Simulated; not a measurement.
Results at the PBE0-D4/def2-TZVP geometry: HOMO–LUMO gap (PBE/def2-TZVPP) 3.85 eV; HOMO–LUMO gap (B3LYP/def2-TZVPP) 5.43 eV; LUMO energy (PBE0/def2-TZVPP) -1.30 eV.

Each molecule was computed in one conformer, which needn't be the lowest.

(1) Which molecule gave them?
A. `C#[C][Hf]([OH])([F])[F]`
B. `C[O][Hf]([NH2])([OH])[O][SiH3]`
C. `C[O][Hf]([F])([Cl])[S]C`
D. `[OH][Hf]([OH])([OH])[SH]`

## Answers

(1) C. The others give `[OH][Hf]([OH])([OH])[SH]`: 4.85, 6.24, -0.15; `C[O][Hf]([NH2])([OH])[O][SiH3]`: 4.80, 6.41, -0.12; `C#[C][Hf]([OH])([F])[F]`: 5.01, 6.60, -1.25.

B3LYP here is the variant with VWN-RPA as its local correlation; programs differ in this.

Wall times of runs on species here: PBE0-D4/def2-TZVP relaxation (4 runs), 40 s to 2.6 min each. They ran on 2 to 4 threads of AMD EPYC 7R13 or Arm Neoverse V2 (where recorded), plus one NVIDIA H100 GPU for 2 of the runs. Some shared hosts and GPUs; development build.
